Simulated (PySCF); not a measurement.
# Correlation energy of Mo+ (molybdenum, charge +1)

[Kr] 4d4 5p1, one real determinant (an excited configuration). Computed with PySCF 2.14 in x2c-TZVPPall (8s6p6d2f1g, 79 functions), with scalar relativity by spin-free X2C-1e. Frozen: [Ar] 3d10; 13 electrons correlated.

```
  level  correlation energy (mhartree)
   CCSD                        -323.73
    (T)                          -7.99
CCSD(T)                        -331.72
```

Diagnostics: T1 = 0.011, D1 = 0.0496, largest double amplitude 0.035.

The real determinant used has ⟨L²⟩ near 8 against 12 for a pure F term, so it mixes terms.

Cost of the coupled-cluster step: of the order of 40 core-seconds, for 13 correlated electrons.

The basis was made for the ground configuration and has no added diffuse functions, which can raise the energy of the promoted electron.

The reference is one real determinant that mixes LS terms of this configuration.

This basis was not built for core-valence correlation, so the inner-shell part is incomplete.
